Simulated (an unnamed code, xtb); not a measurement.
**Loss of CH4: SiH(CH3)(OH)2 → Si(OH)2 + CH4**

Species: SiH(CH3)(OH)2, singlet; Si(OH)2, singlet; CH4 (methane) `C`, singlet. 

Shapes, held fixed at every level: PBE0-D4/def2-TZVP. Flexible molecules stand in one conformer, not always the lowest. Programs: unnamed code, xtb 6.7.1. The zero-point and thermal change to 298 K, harmonic and unscaled (PBE0-D4/def2-TZVP), is +0.3 kJ/mol.

```tsv
level	kind	ΔH(298 K) (kJ/mol)	less CCSD(T)/CBS estimate	core time (sum over the molecules)
GFN1-xTB	semi-empirical	+143.4	+9.5	–
HF/def2-TZVPP	Hartree–Fock	+132.1	-1.8	–
PBE0-D4/def2-TZVPP	global hybrid	+139.3	+5.4	5.6 s
r2SCAN0-D4/def2-TZVPP	global hybrid	+151.8	+17.9	9.6 s
wB97X-V/def2-TZVPP	range-separated hybrid	+140.3	+6.4	16 s
B2PLYP/def2-TZVPP	double hybrid	+122.8	-11.1	12 s
CCSD/def2-SVP	coupled cluster or CI	+116.8	-17.1	–
CCSD(T)/def2-TZVPP	coupled cluster or CI	+129.6	-4.3	86 s
CCSD(T)/CBS estimate	coupled cluster or CI	+133.9	0.0	6.2 min
```

The highest level, CCSD(T)/CBS estimate, gives ΔH(298 K) = +133.9 kJ/mol; the levels span +116.8 to +151.8. The column of differences is taken from that level and isn't an error. No measured value is set beside it here. The CBS estimate extrapolates MP2 from def2-TZVPP and def2-QZVPP and adds CCSD(T) − MP2 in the triple-zeta set, cores frozen. Core time is wall time times threads, on shared x86 and Arm servers, and rough.

Timing: 36 of the runs behind this, on 1 to 2 threads of various AMD EPYC, Arm Neoverse and Intel Xeon processors (where recorded). Some hosts were shared with other jobs. The unnamed code was a development build.
